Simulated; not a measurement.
Polarisabilities and homonuclear dispersion coefficients (atomic units). All-electron calculation, scalar-relativistic Kohn-Sham, LB94 model potential, spin-polarised, spherical densities, finite nucleus; open shells are filled with parallel spins first (spin-orbit coupling, left out, can overturn this in heavy ions); Fermi nuclear charge, rms radius of each element as measured or else 0.836 A^(1/3) + 0.57 fm. Program: a radial shooting solver on a logarithmic mesh with Libxc functionals. Response by self-consistent Sternheimer equations with the Hartree and adiabatic LDA kernel, the relativistic mass of each level held fixed and spin-orbit coupling left out. For heavy and open-shell atoms this level of theory can miss by tens of per cent. "Uncoupled" leaves out the induced potential. Quadrupole and octupole values are given only where no p, d or f shell is open.

species      configuration  alpha1 (bohr^3)  alpha1, uncoupled     C6  recommended alpha1
Fm+          [Rn] 5f12 7s1            35.93              60.00  294.5                   -
Re       [Xe] 4f14 5d5 6s2            48.35              98.11  532.6            62 +/- 3
Ga       [Ar] 3d10 4s2 4p1            42.20              58.93  313.6            50 +/- 3
Te+      [Kr] 4d10 5s2 5p3            21.80              34.94  182.3                   -
Ar+           [Ne] 3s2 3p5            7.074              11.10  32.07                   -
Bh2+     [Rn] 5f14 6d4 7s1            18.42              31.06  156.8                   -
Pa+           [Rn] 5f2 7s2            71.34              134.9  902.2                   -

Recommended values: Schwerdtfeger and Nagle, table of static dipole polarisabilities (2023 update), measured or computed.

Cost: 7 timed runs behind this took 0.58 to 8.9 s of wall time each (median 2.3 s), on one thread (processor not recorded).
